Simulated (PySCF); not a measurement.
C2H9ClSi3. Atoms are numbered in the order given.

```xyz
15

Cl     2.5961     0.4547     1.1796
Si     1.3182    -1.0121     0.4045
Si    -0.1431     0.0279    -1.0984
C     -1.7706    -0.9931    -1.3055
C     -2.5422    -0.4508    -0.0613
Si    -1.7292     1.2903     0.0755
H      0.5526    -1.6064     1.5386
H      2.1634    -2.0816    -0.2000
H      0.5854     0.4663    -2.3254
H     -1.6935    -2.0914    -1.3509
H     -2.2642    -0.6637    -2.2357
H     -2.2673    -1.0277     0.8382
H     -3.6389    -0.4973    -0.1544
H     -1.4988     1.8365     1.4440
H     -2.4380     2.3134    -0.7498
```
Charge 0, spin multiplicity 1.

Coordinates come from a B3LYP-D3(BJ)/def2-SVP optimisation. The structure was generated by enumeration; whether it is a known compound was not checked. Other conformers were not sampled.

Level of theory: PySCF with B3LYP/def2-TZVP.

Atomic charges (e):

```tsv
atom	IAO	meta-Löwdin	Mulliken
Cl1	?	-0.32	-0.27
Si2	0.55	0.46	0.31
Si3	?	0.26	0.13
C4	-0.51	-0.41	-0.31
C5	-0.52	-0.42	-0.32
Si6	0.49	0.39	0.19
H7	?	-0.09	-0.04
H8	?	-0.09	-0.04
H9	?	-0.07	-0.04
H10	?	0.11	0.11
H11	?	0.12	0.12
H12	0.14	0.11	0.12
H13	0.14	0.12	0.12
H14	-0.11	-0.09	-0.04
H15	-0.11	-0.09	-0.04
```

**Question.** What belongs in the gaps? (Estimate from the structure and the level; the computed values follow.)

**Answer.** 
- Cl1, IAO: -0.34
- Si3, IAO: 0.32
- H7, IAO: -0.12
- H8, IAO: -0.12
- H9, IAO: -0.10
- H10, IAO: 0.14
- H11, IAO: 0.14

Computed Mayer and Wiberg (Löwdin basis) orders of the bonds:
```tsv
bond	Mayer	Wiberg
Cl1–Si2	1.09	1.77
Si2–Si3	0.93	1.10
Si3–C4	0.92	1.08
C4–C5	0.92	1.23
Si3–Si6	0.94	1.03
C5–Si6	0.94	1.10
Si2–H7	0.93	0.94
Si2–H8	0.92	0.95
Si3–H9	0.93	0.91
C4–H10	0.95	0.88
C4–H11	0.95	0.85
C5–H12	0.95	0.86
C5–H13	0.95	0.88
Si6–H14	0.94	0.94
Si6–H15	0.94	0.93
```
